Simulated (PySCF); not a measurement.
C5H9BO2.
Numbering: `[CH2:1]1[CH2:2][O:3][B:4]([CH:5]2[CH2:6][CH2:7]2)[O:8]1`

NICS is the negative of the GIAO shielding at a point without a nucleus: at the ring centre (0) and 1 Å above and below it (1); zz is the component along the ring normal. Level: GIAO B3LYP/pcSseg-1 (PySCF, non-relativistic, gas phase) on the PBE0-D3(BJ)/def2-SVP geometry, one conformer.

Ring bond lengths (Å): C1–C2 1.542, C2–O3 1.415, O3–B4 1.372, B4–O8 1.368, O8–C1 1.415; C5–C6 1.517, C6–C7 1.485, C7–C5 1.516.

Problem. What do the NICS probes read (ppm)?

Solution. 
```json
{"ring": "C1–C2–O3–B4–O8", "type": "5-membered ring with B and 2 O; formal bonds all single", "NICS(0)": "-5.5", "NICS(1), two faces": "-2.4 / -2.4", "NICS(1)zz, two faces": "-4.5 / -4.5", "rms pucker (Å)": "0.04", "centre to ring atoms, mean (Å)": "1.21"}
{"ring": "C5–C6–C7", "type": "3-membered carbocycle; formal bonds all single", "NICS(0)": "-44.0", "NICS(1), two faces": "-8.4 / -8.2", "NICS(1)zz, two faces": "-25.6 / -24.1", "rms pucker (Å)": "0.00", "centre to ring atoms, mean (Å)": "0.87"}
```

Problem. What do they say, and how far can they be read as aromaticity?

Solution. 
- C1–C2–O3–B4–O8: mean NICS(1)zz -4.5 ppm, shielded. C1, C2 have four or more neighbours; no verdict on aromaticity is drawn.
- C5–C6–C7: mean NICS(1)zz -24.8 ppm, shielded. C5, C6, C7 have four or more neighbours; no verdict on aromaticity is drawn. NICS(0) lies 36 ppm below the mean NICS(1).

Problem. At the second NICS(1) probe listed for ring C5–C6–C7, 1 Å off the ring, how large is the induced field along the normal in 1 T applied along it?

Solution. NICSzz × B0 = -24.1 ppm × 1 T = -24 μT, against the applied field.

Problem. How do the values depend on the level or the medium?

Solution. 
```tsv
level	NICS(0), C1–C2–O3–B4–O8	mean NICS(1)zz, C1–C2–O3–B4–O8	NICS(0), C5–C6–C7	mean NICS(1)zz, C5–C6–C7
B3LYP/pcSseg-1, gas	-5.5	-4.5	-44.0	-24.8
PBE0/pcSseg-1, gas	-5.7	-4.6	-44.8	-25.3
PBE0/pcSseg-1, IEF-PCM benzene	-5.7	-4.5	-45.0	-25.4
PBE0/pcSseg-1, IEF-PCM chloroform	-5.6	-4.4	-45.1	-25.5
```

The geometry is the same throughout; the continuum's cavity takes Bondi-type radii × 1.2.

Time: 43 s; peak memory 0.92 GiB. Hardware: one thread, Arm Neoverse N1 (aarch64), shared host with 64 logical CPUs at a one-minute load of 60. This is the whole shielding run at B3LYP/pcSseg-1, SCF included.

Shape of the structure used: `[CH2:1]1[CH2:2][O:3][B:4]([CH:5]2[CH2:6][CH2:7]2)[O:8]1`: O3–B4–C5–C6 -37°.
